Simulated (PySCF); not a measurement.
These compounds are isomers of formula C7H8FOP.

A. SMILES C=CC1=C[P@@H](=O)C(F)=C1C
B. `C1(OC)=CPC(F)=C1C=C`
C. `C[P@@H](=O)c1ccc(F)cc1`

Spectrum 1. ¹H NMR (400 MHz, computed): δ 6.83 (m, 1H), 6.40 (m, 1H), 5.90 (m, 1H), 5.21 (m, 1H), 4.25 (m, 1H), 3.97 (s, 3H). ¹³C{¹H} NMR (computed): δ 186.6 (C), 168.5 (C), 132.2 (CH), 129.8 (C), 127.4 (CH2), 80.1 (CH), 56.9 (CH3).

Spectrum 2. ¹H NMR (400 MHz, computed): δ 7.71 (m, 1H), 6.71 (m, 1H), 5.91 (m, 1H), 5.73 (m, 1H), 5.53 (m, 1H), 2.06 (s, 3H). ¹³C{¹H} NMR (computed): δ 174.4 (C), 160.0 (C), 141.1 (CH), 133.2 (C), 131.5 (CH2), 119.2 (CH), 13.6 (CH3).

Spectrum 3. ¹H NMR (400 MHz, computed): δ 7.96 (m, 1H), 7.93 (m, 2H), 7.47 (m, 2H), 1.48 (m, 3H). ¹³C{¹H} NMR (computed): δ 175.4 (C), 137.5 (CH), 135.2 (C), 121.6 (CH), 21.7 (CH3).

PySCF 2.14.0 with density-fitted response routines calculation with GFN2-xTB geometry and σ from GIAO-PBE0/pcSseg-1; non-relativistic Hamiltonian, one computed conformer, no solvent model, equivalent nuclei averaged.

Chemical shifts δ = σref − σ; ¹H (31.72 ppm), ¹³C (186.93 ppm) vs TMS, all at this level. Splittings of carbon signals by F and P are missing where no couplings were computed. Where no couplings were computed, multiplicities follow the n + 1 count of equivalent neighbours, and m marks all less simple cases (inequivalent or close neighbours, rings, F or P nearby). Shifts are as computed. Against solution values, carbons near 30 ppm lie about +3 ppm off and those near 130 ppm about +5 ppm. Of 1211 compounds with measured shifts, 218 miss one by over three times the rms of a fit or turn the order of signals round; such compounds aren't used in these exercises.

Which spectrum belongs to which compound?

Answers

1–B, 2–A, 3–C.

- Spectrum 1 (B): 7 ¹³C signals; δC 132.2 is an alkene CH; δC 127.4 is a terminal =CH2 carbon.
- Spectrum 2 (A): 7 ¹³C signals; δC 160.0 is a fully substituted alkene carbon; δC 141.1 is an alkene CH.
- Spectrum 3 (C): 5 ¹³C signals; δC 175.4 is an aromatic carbon bearing fluorine; δC 137.5 is an aromatic CH.

Time and hardware: 3 timed runs behind this (PBE0/pcSseg-1 NMR shielding; inputs of 18 atoms) took 42 s to 1.9 min of wall time each, on one thread of Arm Neoverse V2 (where recorded). Some hosts were shared, so the times are rough.
